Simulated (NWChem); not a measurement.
```tsv
	SMILES	formula	geometry optimised at
A	CC=C=CF	C4H5F	B3LYP/6-31G* (spherical d)
B	O=C([SiH3])[SiH2]F	CH5FOSi2	PBE0/def2-SVP
C	C=C/C=C/F	C4H5F	B3LYP/6-31G* (spherical d)
D	C#C[C@H](C)F	C4H5F	B3LYP/6-31G* (spherical d)
```

Q: Rank by dipole moment, lowest first, as NWChem gives it at r2SCAN/def2-TZVP. Flexible species stand in one conformer each, which need not be the lowest.

A: B (0.65 D), C (1.11 D), D (1.85 D), A (2.16 D)
